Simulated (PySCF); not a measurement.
Caution: the restricted solution is unstable towards spin-unrestricted or complex orbitals, so a lower solution exists.

Cartesian coordinates (Å):
```xyz
5

Cr    -0.4202    -0.6435    -0.3265
O      1.0282    -0.5510    -1.2181
H      1.9096    -0.1676    -1.3046
O     -1.3432    -0.1485     1.0168
H     -1.3981     0.3932     1.8137
```
Charge 0, spin multiplicity 1.

**Question.** Give the HOMO–LUMO gap, LUMO and coordination number at the level TPSSh-D3(BJ)/def2-TZVP // r2SCAN-D4/def2-SVP run with PySCF.

**Answer.** 
```json
{
 "HOMO–LUMO gap": "1.69 eV",
 "LUMO": "-3.03 eV",
 "coordination_number": "2"
}
```
